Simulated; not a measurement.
Reactions of CH4GeOS, SMILES `C[O][Ge][SH]`.

Computed with an electronic-structure code on PBE0-D4/def2-TZVP structures; ΔE is electronic, products minus reactants. CCSD(T)/CBS adds triple-zeta CCSD(T) − MP2 to the extrapolated MP2 energy (def2 sets, frozen cores). This one scheme is used for every species, atoms too. DFT in def2-TZVPP. B3LYP here is the variant with VWN-RPA as its local correlation; programs differ in this. No spin–orbit coupling; open shells (•) take unrestricted orbitals. Spin–orbit coupling would lower the free atoms: a little for C, O, S; clearly for Ge. def2 core potentials past Kr. Bonds to Br, Ge, Sn, Zr are less sure, by a few kJ/mol each and by 10 to 20 or more in all where they break to atoms, as the def2 sets lack core-valence functions. Scalar relativity is left out up to krypton. Each species was taken in one conformer, which may not be the lowest. Close contacts that the SMILES don't draw, and that count in the energies: Br···B 2.32 Å in `BCBr`.

| reaction | r2SCAN-D4 (kcal/mol) | B3LYP-D4 (kcal/mol) | PBE-D4 (kcal/mol) |
| --- | --- | --- | --- |
| `C[O][Ge][SH]` + HCl → `C[O][Ge][Cl]` + H₂S | -9.7 | -10.4 | -9.0 |
| `C[O][Ge][SH]` + `BCBr` → `[SH][Ge][Br]` + `BCOC` | -2.3 | -3.9 | -1.8 |
| `C[O][Ge][SH]` + `[NH2][Sn][SH]` → `C[S][Sn][NH2]` + `[OH][Ge][SH]` | -8.7 | -7.8 | -8.9 |
| `C[O][Ge][SH]` + `[F][Zr]([F])([F])[SH]` → `C[O][Ge][F]` + `[F][Zr]([F])([SH])[SH]` | 12.4 | 12.3 | 13.2 |
| `C[O][Ge][SH]` → C• + Ge• + 4 H• + O• + S• | 663.0 | 659.8 | 676.7 |
| `C[O][Ge][SH]` + H–F → `C[O][Ge][F]` + H₂S | -8.6 | -8.9 | -6.7 |
| `C[O][Ge][SH]` + H₂O → `C[O][Ge][OH]` + H₂S | 0.4 | 0.7 | 2.3 |
| `C[O][Ge][SH]` → `C[S][Ge][OH]` | -11.0 | -9.5 | -10.8 |
| `C[O][Ge][SH]` + H–F → `[F][Ge][SH]` + CH₃OH | -7.8 | -7.4 | -7.0 |
| `C[O][Ge][SH]` + `COB(N)F` → `[F][Ge][SH]` + `COB(N)OC` | -1.2 | -1.1 | -1.1 |

Task: Give the CCSD(T)/CBS values in the same order. (Best estimate.)

Result: Computed: -9.9, -1.0, -9.5, 11.1, 661.5, -7.6, 0.4, -11.6, -6.0, -1.2 kcal/mol.

Largest T1 diagnostic: 0.018, for `[F][Zr]([F])([SH])[SH]`.

Wall-clock times of runs on species here (2 to 14 atoms): PBE-D4/def2-TZVPP single point (21 runs), 0.2 to 4.2 s each on 2 to 8 threads; B3LYP-D4/def2-TZVPP single point (21 runs), 0.25 to 9.5 s each on 2 to 8 threads; PBE0-D4/def2-TZVP relaxation (21 runs), 0.6 to 76 s each on 2 to 8 threads, plus one NVIDIA H100 GPU for 2 of the runs; PBE0-D4/def2-TZVP vibrational analysis (18 runs), 0.8 s to 3.1 min each on 2 to 8 threads. They ran on various AMD EPYC and Arm Neoverse processors (where recorded). Some hosts and some GPUs were shared, so the times are rough. The program was a development build.
